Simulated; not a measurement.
Reactions of Cl3FSi (`F[Si](Cl)(Cl)Cl`).

Computed with an electronic-structure code on PBE0-D4/def2-TZVP structures; ΔE is electronic, products minus reactants. CCSD(T)/CBS adds triple-zeta CCSD(T) − MP2 to the extrapolated MP2 energy (def2 sets, frozen cores). This one scheme is used for every species. DFT in def2-TZVPP. B3LYP here is the variant with VWN-RPA as its local correlation; programs differ in this. For Ge outer-core shells are correlated without core-valence functions, which leaves a few kJ/mol of doubt a bond. Scalar relativity is left out up to krypton. Each species was taken in one conformer, which may not be the lowest.

```json
{"reaction": "`F[Si](Cl)(Cl)Cl` + NH₃ → `N[Si](F)(Cl)Cl` + HCl", "CCSD(T)/CBS(def2) (kJ/mol)": "20"}
{"reaction": "`F[Si](Cl)(Cl)Cl` + `N#C[SiH2]N[SiH3]` → `N#C[Si](Cl)(Cl)Cl` + `F[SiH2]N[SiH3]`", "CCSD(T)/CBS(def2) (kJ/mol)": "10"}
{"reaction": "`F[Si](Cl)(Cl)Cl` + `C#N` → `N#C[Si](Cl)(Cl)Cl` + H–F", "CCSD(T)/CBS(def2) (kJ/mol)": "115"}
{"reaction": "`F[Si](Cl)(Cl)Cl` + `[OH][GeH3]` → `F[Si](Cl)(Cl)[O][GeH3]` + HCl", "CCSD(T)/CBS(def2) (kJ/mol)": "-47"}
{"reaction": "`F[Si](Cl)(Cl)Cl` + NH₃ → `N[Si](Cl)(Cl)Cl` + H–F", "CCSD(T)/CBS(def2) (kJ/mol)": "?"}
{"reaction": "`F[Si](Cl)(Cl)Cl` + H₂O → `O[Si](F)(Cl)Cl` + HCl", "CCSD(T)/CBS(def2) (kJ/mol)": "-17"}
{"reaction": "`F[Si](Cl)(Cl)Cl` + `CB[SiH2]O` → `O[SiH2][Si](F)(Cl)Cl` + `CBCl`", "CCSD(T)/CBS(def2) (kJ/mol)": "-27"}
{"reaction": "`F[Si](Cl)(Cl)Cl` + H–F → `F[Si](F)(Cl)Cl` + HCl", "CCSD(T)/CBS(def2) (kJ/mol)": "?"}
{"reaction": "`F[Si](Cl)(Cl)Cl` + `C=C[SiH2]Cl` → `Cl[SiH2]/C=C\\[Si](Cl)(Cl)Cl` + H–F", "CCSD(T)/CBS(def2) (kJ/mol)": "?"}
```

**Question.** Fill in the missing values. (An estimate is asked.)

**Answer.** The calculation gave: `F[Si](Cl)(Cl)Cl` + NH₃ → `N[Si](Cl)(Cl)Cl` + H–F: +69.8 kJ/mol; `F[Si](Cl)(Cl)Cl` + H–F → `F[Si](F)(Cl)Cl` + HCl: -49.9 kJ/mol; `F[Si](Cl)(Cl)Cl` + `C=C[SiH2]Cl` → `Cl[SiH2]/C=C\[Si](Cl)(Cl)Cl` + H–F: +137.3 kJ/mol.

Largest T1 diagnostic: 0.014, for `C#N`.

Wall times of runs on species here (2 to 12 atoms): PBE0-D4/def2-TZVPP single point (20 runs), 0.15 to 5.5 s each on 2 to 4 threads, plus one NVIDIA H100 GPU for 2 of the runs; PBE0-D4/def2-TZVP vibrational analysis (19 runs), 0.8 s to 3.4 min each on 2 to 4 threads, plus one NVIDIA H100 GPU for 3 of the runs. They ran on various AMD EPYC, Arm Neoverse and Intel Xeon processors (where recorded). Some hosts and some GPUs were shared, so the times are rough. The program was a development build.
